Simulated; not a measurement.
The gradient vanishes at this geometry of MoO2 (point group C2v).

```xyz
3

Mo     0.0028     0.0351    -0.6133
O      1.4118     0.0055     0.3144
O     -1.4145    -0.0406     0.2989
```
Charge 0, spin multiplicity 3.

### Question
Is this stationary point a minimum or a saddle point for r2SCANh/def2-TZVP with def2 ECPs, unrestricted? Give the evidence from the Hessian.

### Answer
Minimum. Harmonic wavenumbers (cm⁻¹): 319, 981, 1033. No other multiplicity that converged ends lower. At this point <S²> = 2.02. Spin–orbit coupling is left out, which matters for heavy atoms.
